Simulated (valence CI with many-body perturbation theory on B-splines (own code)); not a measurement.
Results of a calculation; reference values are marked as such.
## From CI to CI+MBPT in Cn38+

Level of theory: valence CI with perturbative core correlation (CI+MBPT): six valence electrons over a frozen Dirac-Fock core [Xe] 4f14, radial functions for each j: 7 s, 7 p, 8 d, 6 f, 4 g, 1 h, with the one-electron correlation potential Σ1, the two-electron term Σ2, the three-electron term Σ3, Breit, model QED; selected CI, second order for the rest, scaled by the run's own slope (own B-spline code, finite nucleus).

No measured spectrum was set against this ion. As an estimate, large intervals hold to a few tenths of a per cent, small ones and those within an open d or f shell to about a per cent. Not all symmetries were solved, so the list stops early. Among the levels kept, up to 450 cm⁻¹ of a level comes from second order outside the variational space, and about a tenth of that is noise between levels of different J, which matters for small intervals. Only levels of the ground parity were solved; by the run's estimate the other parity begins above the list, which can be wrong where configurations are misplaced. The start configuration was taken from a lighter ion of the sequence.

Each rung adds one term. CI alone is the Dirac-Coulomb CI over the frozen core; QED comes last and gives the full result, which names the levels. Energies are above (5d3/2^4 5d5/2^2) J=4 on the same rung, in cm⁻¹.

Levels are named by their leading jj configuration (3d3/2^4 stands for four electrons in 3d with j = 3/2), which in mixed levels can hold well under half, so a name can repeat and another be missing.

```json
{"Level": "(5d3/2^4 5d5/2^2) J=2", "CI alone": "19026", "Σ1": "+6", "Σ2": "+444", "Σ3": "-756", "Breit": "+310", "QED": "-1", "Full": "19029"}
{"Level": "(5d3/2^4 5d5/2^2) J=0", "CI alone": "67606", "Σ1": "+40", "Σ2": "+2107", "Σ3": "-1887", "Breit": "+621", "QED": "+6", "Full": "68494"}
{"Level": "(5d3/2^3 5d5/2^3) J=3", "CI alone": "290597", "Σ1": "+2326", "Σ2": "+3027", "Σ3": "+7", "Breit": "-3778", "QED": "+648", "Full": "292827"}
{"Level": "(5d3/2^3 5d5/2^3) J=4", "CI alone": "294238", "Σ1": "+2311", "Σ2": "+2267", "Σ3": "-34", "Breit": "-3890", "QED": "+640", "Full": "295531"}
{"Level": "(5d3/2^3 5d5/2^3) J=1", "CI alone": "302334", "Σ1": "+2323", "Σ2": "+3983", "Σ3": "-575", "Breit": "-3566", "QED": "+648", "Full": "305147"}
{"Level": "(5d3/2^3 5d5/2^3) J=5", "CI alone": "318998", "Σ1": "+2330", "Σ2": "+752", "Σ3": "-549", "Breit": "-4199", "QED": "+642", "Full": "317973"}
```

The middle columns are the shifts that each term adds.

**Question.** How does the ionisation energy move along the ladder, and which term matters most?

**Answer.** CI alone 1360.3, + Σ1 1362.7, + Σ2 1365.7, + Σ3 1365.6, + Breit 1365.0, + QED 1365.0 eV. The largest step is Σ2, 3.0 eV.

Run time: the run behind this took 38 min on one thread of Intel Xeon at 2.3 GHz. The host was shared, so the time is rough.
